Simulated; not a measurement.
Q: All-electron atom: Cf IV in [Rn] 5f8 7p1 (not the ground configuration). Calculated with a radial shooting solver on a logarithmic mesh with Libxc functionals: Dirac Kohn-Sham, PBE, spin-unpolarised, spherical densities, finite nucleus; open shells fill j = l - 1/2 first; Fermi nuclear charge, rms radius 5.84 fm (estimated from 0.836 A^(1/3) + 0.57 fm). Some entries of the table are withheld. Estimate them.

orbital  occ.  eigenvalue (eV)  <1/r> (bohr^-1)  r(max) (bohr)
1s1/2       2        -135144.2            137.7       0.007213
2s1/2       2        -25896.36            35.37        0.04398
2p1/2       2        -25063.05            35.41        0.03075
2p3/2       4        -19797.39            24.53        0.04050
3s1/2       2        -6695.076            12.77         0.1246
3p1/2       2              (1)            12.70         0.1148
3p3/2       4              (2)            9.808         0.1340
3d3/2       4        -4457.945            9.713         0.1025
3d5/2       6        -4217.344            9.171         0.1075
4s1/2       2        -1794.441            5.481            (3)
4p1/2       2        -1614.187            5.376         0.2716
4p3/2       4        -1282.495            4.387         0.3081
4d3/2       4        -996.4620            4.213         0.2949
4d5/2       6        -936.9213            4.022         0.3050
4f5/2       6        -560.1596            3.778         0.2556
4f7/2       8        -543.8401            3.707         0.2600
5s1/2       2        -437.5883            2.478         0.5648
5p1/2       2        -363.9506            2.368         0.5771
5p3/2       4        -279.5240            1.993         0.6501
5d3/2       4        -171.2241            1.777         0.6907
5d5/2       6        -158.5960            1.702         0.7137
6s1/2       2         -90.6370            1.056          1.178
6p1/2       2         -68.0241           0.9489            (4)
6p3/2       4         -53.3537           0.7955            (5)
5f5/2       6         -40.7387            1.223         0.8514
5f7/2       2         -38.9060            1.192         0.8679
6d3/2       0         -27.6458              (6)          1.860
6d5/2       0         -26.3866              (7)          1.938
7s1/2       0         -26.3668           0.4371          2.694
7p1/2       1         -20.8874           0.3796          3.082
7p3/2       0         -18.3668           0.3365          3.499

A: 
(1) 3p1/2 eigenvalue (eV): -6306.429
(2) 3p3/2 eigenvalue (eV): -5073.186
(3) 4s1/2 r(max) (bohr): 0.2764
(4) 6p1/2 r(max) (bohr): 1.270
(5) 6p3/2 r(max) (bohr): 1.462
(6) 6d3/2 <1/r> (bohr^-1): 0.5812
(7) 6d5/2 <1/r> (bohr^-1): 0.5557

Timing: the calculation behind this took 0.4 s on one thread (processor not recorded).
